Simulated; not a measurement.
Reactions of `C[Si](O)(F)[AlH][OH]`.

Calculated with an electronic-structure code (gas phase, PBE0-D4/def2-TZVP geometries, no zero-point term in ΔE). CCSD(T)/CBS adds triple-zeta CCSD(T) − MP2 to the extrapolated MP2 energy (def2 sets, frozen cores). This one scheme is used for every species. DFT in def2-TZVPP. def2 core potentials past Kr. For I outer-core shells are correlated without core-valence functions, which leaves a few kJ/mol of doubt a bond. One conformer a species, not always the lowest. Close contacts that the SMILES don't draw, and that count in the energies: F···Al 2.04 Å in `[OH][AlH][S]BF`.

```tsv
reaction	HF/CBS(def2) (eV)	B2PLYP (eV)	MP2/CBS(def2) (eV)	CCSD(T)/CBS(def2) (eV)
`C[Si](O)(F)[AlH][OH]` → `[CH3][AlH][OH]` + `O[Si]F`	1.23	1.18	1.38	1.32
`C[Si](O)(F)[AlH][OH]` + `BN` → `BN[Si](C)(O)F` + `[OH][AlH2]`	-1.01	-0.82	-0.92	-0.85
`C[Si](O)(F)[AlH][OH]` → `C[O][Al]([F])[O][SiH3]`	-1.38	-1.04	-0.96	-0.93
`C[Si](O)(F)[AlH][OH]` + HI → `[OH][AlH][I]` + `C[SiH](O)F`	-2.04	-1.84	-2.01	-1.85
`C[Si](O)(F)[AlH][OH]` + `O[SiH3]` → `[OH][AlH][SiH2]O` + `C[SiH](O)F`	-0.05	-0.04	-0.03	-0.04
`C[Si](O)(F)[AlH][OH]` + HCl → `C[Si](O)(F)Cl` + `[OH][AlH2]`	-1.54	-1.38	-1.47	-1.35
`C[Si](O)(F)[AlH][OH]` + HCl → `[OH][AlH][Cl]` + `C[SiH](O)F`	-2.19	-1.99	-2.06	-1.94
`C[Si](O)(F)[AlH][OH]` + H₂O → `C[Si](O)(O)F` + `[OH][AlH2]`	-1.72	-1.49	-1.47	-1.41
`C[Si](O)(F)[AlH][OH]` → `C[Si]F` + `[OH][AlH][OH]`	1.48	1.48	1.66	1.59
`C[Si](O)(F)[AlH][OH]` + `FBS` → `[OH][AlH][S]BF` + `C[SiH](O)F`	-1.46	-1.45	-1.66	-1.53
```

Largest T1 diagnostic: 0.015, for `O[Si]F`.

Wall times of runs on species here (2 to 13 atoms): PBE0-D4/def2-TZVPP single point (21 runs), 0.2 to 6.5 s each on 2 to 4 threads, plus one NVIDIA H100 GPU for 3 of the runs; PBE0-D4/def2-TZVP vibrational analysis (18 runs), 0.8 s to 2.9 min each on 2 to 4 threads, plus one NVIDIA H100 GPU for one of the runs. They ran on various AMD EPYC, Arm Neoverse and Intel Xeon processors (where recorded). Some hosts and some GPUs were shared with other jobs. The program was a development build.
